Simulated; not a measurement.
The first iterations of a band of CH$_{3}$BN$_{2}$O (8 atoms, charge 0, multiplicity 1).

The calculation used an electronic-structure code, RKS PBE/def2-SVP.

```yaml
movable_images: 5
climbing_image: yes
spring: 5.0 eV/Å²
optimiser: quadratic models (default)
start_path: through a guess of the saddle point
force_threshold: 0.03 eV/Å
iteration_limit: 60
end_points: relaxed
```

Image 0:

```xyz
8
Properties=species:S:1:pos:R:3
N 1.558 -1.676 1.326
C 0.832 -0.981 0.720
B -0.164 -0.088 -0.098
N 0.101 1.285 -0.233
O -1.281 -0.642 -0.677
H 0.914 1.739 0.177
H -0.518 1.904 -0.756
H -1.351 -1.598 -0.514
```

Image 6:

```xyz
8
Properties=species:S:1:pos:R:3
N 1.849 -1.506 1.472
C 1.005 -1.000 0.833
B -0.100 -0.285 -0.016
N 0.037 1.103 -0.234
O -1.119 -1.077 -0.481
H 0.822 1.632 0.143
H -0.620 1.671 -0.769
H -1.782 -0.594 -1.003
```

| iteration | highest image above the first end (eV) | largest band force component (eV/Å) |
| --- | --- | --- |
| 1 | 3.649 | 18.848 |
| 2 | 1.895 | 2.943 |
| 3 | 1.525 | 1.529 |
| 4 | 1.213 | 1.553 |

Problem. Does the band converge within its limit, and where does its top end?

Solution. The run converged. It ended after 14 iterations with the highest image 0.374 eV above the first end. A vibrational analysis at the climbing image gives one clearly imaginary mode, 528i cm⁻¹: a first-order saddle point.

Run time: 110 s on 1 thread of Intel(R) Xeon(R) Platinum 8488C (Sapphire Rapids), with other jobs on the host, peak memory 0.14 GiB.
